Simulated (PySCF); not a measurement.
Below is a simulated gas-phase C 1s photoelectron spectrum of `[H]B([H])([H])<-O1CCCC1` (B(THF)H3).

Every computed line was given a Gaussian of 0.7 eV full width at half maximum and an area set by the number of equivalent atoms; the highest printed point is 100. Level of theory: PySCF 2.14.0, delta-SCF UKS SCAN, pcX-2 on the ionised atom, pcseg-1 elsewhere, spin-free X2C.

binding energy (eV), intensity and a bar:
```
    290.6          0 
    290.7          1 
    290.8          3 #
    290.9          6 ##
    291.0         13 ####
    291.1         24 #######
    291.2         40 ############
    291.3         60 ##################
    291.4         80 ########################
    291.5         94 ############################
    291.6        100 ##############################
    291.7         95 ############################
    291.8         80 ########################
    291.9         61 ##################
    292.0         43 #############
    292.1         29 #########
    292.2         24 #######
    292.3         27 ########
    292.4         38 ###########
    292.5         55 #################
    292.6         75 ######################
    292.7         91 ###########################
    292.8        100 ##############################
    292.9         97 #############################
    293.0         85 #########################
    293.1         66 ####################
    293.2         46 ##############
    293.3         28 ########
    293.4         16 #####
    293.5          8 ##
    293.6          3 #
    293.7          1 
    293.8          0
```

**Question.** Count the maxima, the lines and the sites behind this envelope.

**Answer.** The curve has 2 maxima (at 291.6 and 292.8 eV). Under it lie 2 lines from 2 inequivalent carbon sites.

**Question.** Decompose the envelope and assign each component. Bonds: B1–O2, O2–C3, O2–C6, C3–C4, C4–C5, C5–C6. Hydrogens: H15, H16, H17 on B1; H7, H8 on C3; H9, H10 on C4; H11, H12 on C5; H13, H14 on C6.

**Answer.** 
| position (eV) | relative area | line | atoms | environment |
| --- | --- | --- | --- | --- |
| 291.60 | 2 | C 1s | C4/C5 | carbon bonded to 2 C and 2 H |
| 292.83 | 2 | C 1s | C3/C6 | carbon bonded to C, O and 2 H |

**Question.** What are the centre and the root-mean-square width of the whole band?

**Answer.** The area-weighted mean of the lines is 292.21 eV. Their own spread about it is 0.61 eV (rms) and each Gaussian has σ = 0.7/2.355 = 0.30 eV; the variances add, which gives 0.68 eV.

**Question.** Above which line width would these two lines show one maximum?

**Answer.** Two equal Gaussians merge once their distance is under 2σ = FWHM/1.177. With 1.23 eV between them that is a full width over 1.45 eV.

Lowest listed C 1s: C4/C5, bonded to 2 C and 2 H. Highest, 1.23 eV above it: C3/C6, bonded to O, C and 2 H.

The curve has no shake-up lines and no vibrational structure. Topologically equivalent atoms share the value of their first member; where this conformer doesn't relate them by symmetry, their own values could differ. Geometry: PBE0-D3(BJ)/def2-SVP, one conformer, isolated molecule.

Run time: the PySCF run behind this (17 atoms in its input) needed 84 s of wall time on one thread of AMD EPYC, with a peak memory of 0.67 GiB. The host was shared, so the time is rough.
